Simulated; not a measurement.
Question: Coulomb parameter of the 5d shell of the mercury ion Hg3+ in the model configuration [Xe] 4f14 5d8 6s1, as a second difference U = [E(n + 0.5) + E(n - 0.5) - 2 E(n)] / (0.5)^2 with all orbitals relaxed. "Bare": the charge of the atom changes with n. "Screened": the 6s shell takes up the change at fixed total charge, which measures U(5d,5d) + U(6s,6s) - 2 U(5d,6s). Method: scalar-relativistic Kohn-Sham, PBEsol, spin-unpolarised, spherical densities, finite nucleus; Fermi nuclear charge, rms radius 5.4648 fm; computed with a radial shooting solver on a logarithmic mesh with Libxc functionals. Estimate both.

Answer: U(bare) = 14.470 eV, U(screened by 6s) = 1.478 eV, against the Slater integral F0(5d,5d) = 18.072 eV with frozen orbitals.

Timing: 5 timed runs behind this needed 0.19 to 0.2 s of wall time each (median 0.19 s), on one thread (processor not recorded).
